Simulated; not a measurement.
System: sulfur dioxide, SO$_{2}$, charge 0, multiplicity 1. 
Structure (B3LYP-D3(BJ)/def2-TZVP minimum search):
```
S
O 1 1.4386
O 1 1.4386 2 118.87
```
Charge 0, spin multiplicity 1.

Parts of the frozen-core correlation energy in STO-3G (hartree). Frozen orbitals: 7; correlated occupied orbitals by spin: 9 and 9; virtual: 3 and 3.

The Hartree-Fock reference is unstable (checked in the largest basis), which strains HF and MP2.  The program attaches cautions to coupled-cluster runs of this state: large difference.

```csv
term,value
reference (HF),-540.60746
MP2 opposite-spin,[?]
MP2 same-spin,-0.04720
CCSD correlation,[?]
(T),-0.01947
FCI minus CCSD(T),[?]
T1 diagnostic,0.032
largest doubles amplitude,0.297
```

Question: What belongs in the gaps?

Answer: 
- MP2 opposite-spin, value: -0.14743
- CCSD correlation, value: -0.19145
- FCI minus CCSD(T), value: -0.00123
